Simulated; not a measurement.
Values are calculated unless marked as measured or tabulated.
Species: Cm4+. Configuration: [Xe] 4f14 5d10 5f6 6p6 7p2 (not the ground configuration). Level of theory: scalar-relativistic Kohn-Sham, BLYP, spin-polarised, spherical densities, point nucleus; open shells are filled with parallel spins first (spin-orbit coupling, left out, can overturn this in heavy ions) (a radial shooting solver on a logarithmic mesh with Libxc functionals).

X-ray form factor f0, the Fourier transform of the density (f0(0) = 92):

sin(theta)/lambda (1/angstrom)  f0 (electrons)
0.05                                    90.886
0.1                                     87.986
0.15                                    84.184
0.2                                     80.124
0.25                                    76.044
0.3                                     72.012
0.4                                     64.420
0.5                                     57.913
0.6                                     52.477
0.8                                     43.834
1                                       37.301
1.25                                    31.086
1.5                                     26.110
2                                       18.858

The run behind this took 0.43 s of wall time on one thread (processor not recorded).
